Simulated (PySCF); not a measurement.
Si(H)2(OH)(SMe) (CH6OSSi), SMILES O[SiH2]SC. Atoms are numbered in the order given.

```xyz
10

Si     0.9130    -0.2975    -0.5290
O      1.8375    -0.6727     0.8023
S     -0.7872     0.9437    -0.1642
C     -1.9721    -0.2810     0.4837
H      0.4066    -1.5535    -1.1672
H      1.7969     0.4892    -1.4230
H      1.4484    -1.2564     1.4595
H     -2.0458    -1.1562    -0.1780
H     -1.7069    -0.6034     1.5004
H     -2.9520     0.2130     0.5216
```

Coordinates come from a PBE0-D3(BJ)/def2-SVP optimisation. Other conformers were not sampled.

The numbers are results of PBE/def2-TZVP (PySCF), not measurements.

ESP charges are fitted to the potential on shells at 1.4 to 2.0 van der Waals radii. Atomic charges (e):

```
atom    IAO  Mulliken  Löwdin  ESP fit  meta-Löwdin
----  -----  --------  ------  -------  -----------
Si1    0.86      0.34   -0.13     0.31            ?
O2    -0.77     -0.47   -0.12    -0.55            ?
S3    -0.16     -0.19    0.35    -0.17            ?
C4    -0.51     -0.34   -0.53    -0.46        -0.40
H5    -0.15     -0.05   -0.05    -0.06        -0.12
H6    -0.11     -0.02   -0.03     0.00        -0.08
H7     0.37      0.31    0.17     0.41         0.35
H8     0.16      0.14    0.11     0.15         0.13
H9     0.15      0.13    0.11     0.17         0.12
H10    0.17      0.15    0.12     0.20         0.14
```

**Question.** What belongs in the gaps? (An estimate is asked for; the answer gives what the named calculation found.)

**Answer.** 
- Si1, meta-Löwdin: 0.74
- O2, meta-Löwdin: -0.72
- S3, meta-Löwdin: -0.16

Computed Mayer and Wiberg (Löwdin basis) orders of the bonds:
| bond | Mayer | Wiberg |
|---|---|---|
| Si1–O2 | 1.23 | 1.73 |
| Si1–S3 | 1.19 | 1.59 |
| S3–C4 | 1.04 | 1.47 |
| Si1–H5 | 0.90 | 0.93 |
| Si1–H6 | 0.94 | 0.94 |
| O2–H7 | 0.88 | 1.02 |
| C4–H8 | 0.95 | 0.94 |
| C4–H9 | 0.95 | 0.94 |
| C4–H10 | 0.95 | 0.93 |
